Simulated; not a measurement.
Isomers of C3H6S. All species are isolated molecules in the gas phase. One relaxed conformer stands for each flexible species; it need not be the lowest. Strings in code marks are SMILES.

Quantity: electronic energy of isomers of C3H6S relative to `CC(C)=S`, in kJ/mol. The restricted reference of `CC(C)=S` and `CCC=S` is unstable towards unrestricted orbitals.

A: `CCC=S` (C–C–C–S torsion 120°)
B: `C=CCS` (C–C–C–S torsion -119°, C–C–S–H torsion 57°)
C: `C/C=C/S` (C–C–S–H torsion 0°)

Q: Put the candidates in order of electronic energy of isomers of C3H6S relative to `CC(C)=S`, lowest first, for frozen-core MP2/cc-pVTZ // PBE0-D3(BJ)/def2-TZVP.

A: A (22.78 kJ/mol), C (29.15 kJ/mol), B (37.67 kJ/mol)
